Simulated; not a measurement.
Reactions of C₉H₂₁Ga (`C[CH](C)[Ga]([CH](C)C)[CH](C)C`).

Isolated molecules relaxed with PBE0-D4/def2-TZVP; ΔE leaves out vibrations. CCSD(T)/CBS is the MP2 limit (def2-TZVPP, def2-QZVPP) plus CCSD(T) − MP2 in def2-TZVPP, frozen cores. This one scheme is used for every species, atoms too. Functionals use def2-TZVPP. No spin–orbit coupling; open shells (•) take unrestricted orbitals. Spin–orbit coupling would lower the free atoms: a little for C; clearly for Ga. Elements past krypton have def2 core potentials. For Cd, Ga, Ge outer-core shells are correlated without core-valence functions, so the limit isn't a true one: a few kJ/mol of doubt a bond, and 10 to 20 or more in all where bonds break to atoms. Scalar relativity is left out up to krypton. Each species was taken in one conformer, which may not be the lowest.

| reaction | r2SCAN-D4 (kJ/mol) | B2PLYP (kJ/mol) | PBE0-D4 (kJ/mol) | ωB97X-V (kJ/mol) |
| --- | --- | --- | --- | --- |
| `C[CH](C)[Ga]([CH](C)C)[CH](C)C` + `[OH][Cd][OH]` → `CC(C)[O][Cd][OH]` + `C[CH](C)[GaH][CH](C)C` | 34 | 35 | 40 | 34 |
| `C[CH](C)[Ga]([CH](C)C)[CH](C)C` + H–F → `C[CH](C)[Ga]([F])[CH](C)C` + `CCC` | -156 | -162 | -142 | -154 |
| `C[CH](C)[Ga]([CH](C)C)[CH](C)C` → 9 C• + Ga• + 21 H• | 11985 | 11830 | 12035 | 11972 |
| `C[CH](C)[Ga]([CH](C)C)[CH](C)C` + H₂ → `C[CH](C)[GaH][CH](C)C` + `CCC` | -49 | -59 | -50 | -54 |
| `C[CH](C)[Ga]([CH](C)C)[CH](C)C` → `C[CH](C)[GaH][CH](C)C` + `C=CC` | 110 | 92 | 120 | 114 |
| `C[CH](C)[Ga]([CH](C)C)[CH](C)C` + `[OH][Ge][F]` → `CC(C)[O][Ge][F]` + `C[CH](C)[GaH][CH](C)C` | 35 | 35 | 40 | 33 |
| `C[CH](C)[Ga]([CH](C)C)[CH](C)C` + `NB(F)Cl` → `CC(C)NB(F)Cl` + `C[CH](C)[GaH][CH](C)C` | 24 | 22 | 25 | 19 |
| `C[CH](C)[Ga]([CH](C)C)[CH](C)C` + `CC(C)(C)N` → `CC(C)NC(C)(C)C` + `C[CH](C)[GaH][CH](C)C` | 40 | 43 | 41 | 35 |

Give the CCSD(T)/CBS values in the same order. (Estimate.)

Computed: 47, -138, 11971, -43, 112, 45, 29, 45 kJ/mol.

Largest T1 diagnostic: 0.017, for `[OH][Cd][OH]`.

Wall-clock times of runs on species here (2 to 16 atoms): CCSD(T)/def2-QZVPP single point (2 runs), 0.15 to 0.75 s each on 2 threads; PBE0-D4/def2-TZVP vibrational analysis (9 runs), 0.15 s to 5.1 min each on 2 to 4 threads, plus one NVIDIA H100 GPU for one of the runs. They ran on AMD EPYC 7R13 or AMD EPYC 9R45 (where recorded). Some hosts and some GPUs were shared, so the times are rough. The program was a development build.
